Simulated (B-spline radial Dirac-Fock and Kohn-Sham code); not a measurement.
# X-ray lines that fill the K vacancy in Pa²⁺

System: Pa²⁺ in the configuration [Rn] 5f2 6d1, inside a Watson sphere of charge -2 and radius 1.8 Å (a model of the Madelung potential; inside it an electron's potential energy is raised by 16.0 eV).

Method: independent-particle radiative and Coulomb Auger rates from relativistic LDA hole-state orbitals, with Dirac-Fock energies. Computed with a radial finite-basis atomic code.

```csv
line,multipole,energy (eV),rate (s⁻¹),share (%)
K-L1,M1,91479.5,1.40e+14,0.106
K-L2,E1,92280.5,3.94e+16,29.8
K-L3,E1,95863.1,6.35e+16,48.1
K-M1,M1,107221.5,4.47e+13,0.0338
K-M2,E1,107582.6,7.19e+15,5.44
K-M3,E1,108413.0,1.42e+16,10.7
K-M4,E2,108983.3,2.49e+14,0.189
K-M5,E2,109150.4,2.87e+14,0.217
K-N2,E1,111364.5,1.79e+15,1.35
K-N3,E1,111581.6,3.64e+15,2.76
K-N4,E2,111842.0,7.26e+13,0.0550
K-N5,E2,111882.0,8.37e+13,0.0634
K-O2,E1,112345.6,4.25e+14,0.321
K-O3,E1,112395.5,8.60e+14,0.651
K-P2,E1,112566.5,7.71e+13,0.0584
K-P3,E1,112575.1,1.48e+14,0.112
```

The listed lines hold 100.0 % of the radiative rate. The radiative width is 86.9 eV in the length form and 89.0 eV in the velocity form; the two differ because the transition energies are not eigenvalue differences of the potential that gave the orbitals. Kα2/Kα1 is 0.620 and Kβ/Kα is 0.283.
